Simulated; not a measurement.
Reactions of `C[SiH2][AlH][O][SiH3]`.

Gas-phase electronic energies from the program, PBE0-D4/def2-TZVP geometries. CCSD(T)/CBS is the MP2 limit (def2-TZVPP, def2-QZVPP) plus CCSD(T) − MP2 in def2-TZVPP, frozen cores. This one scheme is used for every species. Functionals use def2-TZVPP. Elements past krypton have def2 core potentials. For Ge, In outer-core shells are correlated without core-valence functions, which leaves a few kJ/mol of doubt a bond. Scalar relativity is left out up to krypton. Each species was taken in one conformer, which may not be the lowest.

| reaction | r2SCAN-D4 (kcal/mol) | CCSD(T)/CBS(def2) (kcal/mol) |
| --- | --- | --- |
| `C[SiH2][AlH][O][SiH3]` + `[BH2][GeH2][F]` → `C[SiH2][GeH2][F]` + `[BH2][AlH][O][SiH3]` | 2.1 | 2.0 |
| `C[SiH2][AlH][O][SiH3]` + `C[BH][InH2]` → `C[BH][AlH][SiH2]C` + `[SiH3][O][InH2]` | 28.7 | 28.3 |
| `C[SiH2][AlH][O][SiH3]` + `B[SiH2]Cl` → `[SiH3]B[SiH2]Cl` + `C[SiH2][AlH][OH]` | 26.0 | 27.7 |
| `C[SiH2][AlH][O][SiH3]` + H₂ → `[SiH3][O][AlH][SiH3]` + CH₄ | -7.5 | -7.6 |
| `C[SiH2][AlH][O][SiH3]` + `CO[SiH2]F` → `[CH3][AlH][O][SiH3]` + `C[SiH2]O[SiH2]F` | -50.5 | -51.4 |
| `C[SiH2][AlH][O][SiH3]` + `O[SiH](O)S` → `CO[SiH](O)S` + `[SiH3][O][AlH][SiH3]` | 21.6 | 21.8 |
| `C[SiH2][AlH][O][SiH3]` + H–F → `[F][AlH][O][SiH3]` + `C[SiH3]` | -46.1 | -45.6 |
| `C[SiH2][AlH][O][SiH3]` + `[CH3][Al]([OH])[SiH3]` → `[CH3][Al]([SiH3])[O][SiH3]` + `C[SiH2][AlH][OH]` | 0.0 | -0.1 |
| `C[SiH2][AlH][O][SiH3]` → `[CH3][AlH][O][SiH3]` + `[SiH2]` | 60.3 | 55.2 |
| `C[SiH2][AlH][O][SiH3]` + CH₃NH₂ → `C[NH][AlH][O][SiH3]` + `C[SiH3]` | -23.3 | -23.4 |

Largest T1 diagnostic: 0.015, for `[SiH3][O][InH2]`.

Wall-clock times of runs on species here (2 to 14 atoms): CCSD(T)/def2-QZVPP single point (5 runs), 0.15 to 15 s each on 2 threads, plus one NVIDIA H100 GPU for one of the runs; PBE0-D4/def2-TZVP vibrational analysis (21 runs), 0.15 s to 5.2 min each on 2 to 4 threads. They ran on various AMD EPYC, Arm Neoverse and Intel Xeon processors (where recorded). Some hosts and some GPUs were shared, so the times are rough. The program was a development build.
